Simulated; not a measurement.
[Co(mal)2]2- (C₆H₄CoO₈²⁻), relaxed as a doublet with UKS r2SCAN-D4/def2-SVP, starting from the GFN2-xTB (ALPB water) geometry. Force threshold 0.03 eV/Å.

A multiply charged anion in the gas phase is held together partly by the finite basis. The charge -2 doublet is spin-contaminated (final ⟨S²⟩ up to 0.96, 0.75 for a pure state). The highest occupied level of the charge -2 doublet lies above zero (up to 3.00 eV). It is a level of β spin, whose loss leaves a triplet; that state wasn't run at this geometry and level. The electron is either unbound and held by the finite basis, or the level is raised by self-interaction error. The relaxation made no stability test and no search for a lower SCF solution. At r2SCAN-D4/def2-SVP a quartet of charge -2 lies 0.08 eV below the doublet, each at its own geometry.

Start:

```xyz
19

Co    0.001   -0.001   -0.002
O     1.796   -0.426   -0.232
C     2.652   -0.377    0.711
O     3.830   -0.710    0.581
C     2.125    0.083    2.078
C     1.000   -0.905    2.420
O     1.063   -1.587    3.442
O     0.051   -0.988    1.572
H     1.686    1.077    1.961
H     2.910    0.062    2.831
O    -0.050    0.985   -1.577
C    -1.001    0.903   -2.422
O    -1.067    1.585   -3.444
C    -2.126   -0.084   -2.076
C    -2.650    0.380   -0.710
O    -3.826    0.716   -0.578
O    -1.792    0.428    0.231
H    -1.688   -1.078   -1.958
H    -2.912   -0.065   -2.829
```

```tsv
step	energy (eV)	largest force component (eV/Å)	SCF passes
1	-60262.7699	0.822	102
2	-60262.9647	0.369	64
3	-60263.0062	0.359	81
4 (rejected)	-60263.0034	0.355	72
5	-60263.0172	0.070	65
6	-60263.0187	0.057	70
7	-60263.0217	0.059	70
8	-60263.0221	0.025	69
```

Force components are those of the run's own axes.

End:

```xyz
19

Co    0.001   -0.004   -0.001
O     1.870   -0.336   -0.231
C     2.741   -0.343    0.717
O     3.942   -0.592    0.577
C     2.190    0.002    2.116
C     1.002   -0.886    2.509
O     1.039   -1.562    3.539
O    -0.003   -0.845    1.694
H     1.824    1.046    2.074
H     2.991   -0.079    2.865
O     0.006    0.837   -1.695
C    -1.001    0.884   -2.508
O    -1.035    1.562   -3.537
C    -2.192    0.002   -2.117
C    -2.740    0.344   -0.715
O    -3.940    0.597   -0.573
O    -1.868    0.329    0.231
H    -1.832   -1.045   -2.079
H    -2.994    0.089   -2.864
```

By distances, no bond broke or formed. The bond that changes most is Co1–O17, from 1.86 to 1.91 Å (atoms count from 1).

No frequencies were taken in this run, so the end may be a saddle point.

It took 59 s on 2 threads of AMD EPYC 7R13 on a shared host and a share (18 GiB) of an NVIDIA H100 80GB HBM3, peak host memory 0.97 GiB.
